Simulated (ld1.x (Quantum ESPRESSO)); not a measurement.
Re (Z = 75): RRKJ pseudisation with BLYP, scalar-relativistic reference atom.

Re, norm-conserving RRKJ (Kleinman–Bylander form), made with ld1.x (Quantum ESPRESSO) 7.5 (BLYP, scalar-relativistic). Core [Kr] 4d10 4f14 5s2, reference 5p6 5d5 6s0 6p0 (charge +2). Waves: 6s (bound, empty): rc 1.90 bohr; 5p (bound): rc 1.75 bohr; 5d (bound): rc 1.50 bohr; 5f channel at 0.1 Ry: rc 1.95 bohr. Local part: the f channel. Core correction: none.

All-electron outer shells of the reference configuration (BLYP, scalar-relativistic, ld1.x):

```
shell  level (eV)  outermost node (bohr)  outermost maximum (bohr)
   5p      -63.55                   0.56                      1.06
   4f      -58.81                      –                      0.41
   5d      -21.36                   0.62                      1.41
   6s      -20.21                   1.23                      2.42
   6p      -13.57                   1.46                      3.03
```

Q: Is a potential produced?

A: No. ld1.x (Quantum ESPRESSO) 7.5 stopped with "compute_chi: n is too large": the Bessel-function wave could not be built (negative determinant in compute_phi), and the routine for χ then failed on it.

The calculation behind this lasted 0.15 s of wall time on one thread (processor not recorded).
